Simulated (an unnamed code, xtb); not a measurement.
**Two structures of CH2BrClGe**

Structure a is a singlet given by its coordinates and structure b is `[Cl][Ge][CH2]Br`, a singlet. Both are isolated molecules in the gas phase, relaxed with PBE0-D3(BJ)/pcseg-1; the shapes shown needn't be the lowest conformers.

a (Å):

```xyz
6

C    -0.0609   -0.9836   -0.0549
Br    0.6771    0.2433    1.3271
Cl   -0.4244    1.3670   -2.1188
Ge   -1.4895    0.4111   -0.4116
H    -0.3428   -1.8994    0.4705
H     0.7272   -1.1428   -0.7942
```

Close contacts (Å): C1–Br2 1.99, C1–Ge4 2.03, Br2–Ge4 2.78, Cl3–Ge4 2.23, C1–H5 1.09, C1–H6 1.09.

b (Å):

```xyz
6

C    -0.5257   -0.2958    0.0126
Br   -1.6765   -0.2415    1.5980
Cl    1.9782   -1.2234   -1.5684
Ge    1.0390   -1.4935    0.4301
H    -1.1301   -0.6689   -0.8220
H    -0.2205    0.7330   -0.2099
```

Task: Estimate which is lower in electronic energy at CCSD(T)/def2-SVP + ΔMP2/def2-TZVPP, and by roughly how much.

Result: The CCSD(T)/def2-SVP + ΔMP2/def2-TZVPP calculation puts structure a lower, by 0.135 eV.

The same difference at several levels:

```tsv
level	geometry	E(b) − E(a) (eV)	departure from the last row (eV)	job, with rough time for the two
GFN2-xTB	GFN2-xTB	+0.217	+0.082	optimisation
HF/STO-3G	GFN2-xTB	+0.117	−0.018	single point, 3.4 s
r2SCAN-D4/def2-SVP	GFN2-xTB	+0.177	+0.042	single point, 12 s
PBE0-D3(BJ)/pcseg-1	PBE0-D3(BJ)/pcseg-1	+0.145	+0.011	optimisation, 3.1 min
HF/def2-SVP	PBE0-D3(BJ)/pcseg-1	−0.013	−0.148	part of the CCSD(T) run
MP2/def2-SVP	PBE0-D3(BJ)/pcseg-1	+0.095	−0.040	part of the CCSD(T) run
CCSD(T)/def2-SVP	PBE0-D3(BJ)/pcseg-1	+0.073	−0.062	single point
CCSD(T)/def2-SVP + ΔMP2/def2-TZVPP	PBE0-D3(BJ)/pcseg-1	+0.135		single point, 2 min
```

HF/def2-SVP finds them nearly level. The largest departure from CCSD(T)/def2-SVP + ΔMP2/def2-TZVPP is that of HF/def2-SVP, 0.148 eV. The last row adds to CCSD(T) the change of the MP2 difference between the two basis sets, here +0.062 eV.

With harmonic frequencies from PBE0-D3(BJ)/pcseg-1 (ideal gas, rigid rotor, one conformer each, 298.15 K, 1 atm): on the last row, ΔE + ΔZPE = +0.120 eV. A mode under 50 cm⁻¹ makes harmonic enthalpies and free energies unreliable, so none is given.

The correlated steps freeze 24 core orbitals; the filled d shell of Br and Ge is correlated, in a basis made for valence electrons. Run with the unnamed code, xtb 6.7.1; the last row on 1 thread of Intel(R) Xeon(R) Processor @ 2.50GHz (Skylake/Cascade Lake) on a shared host.
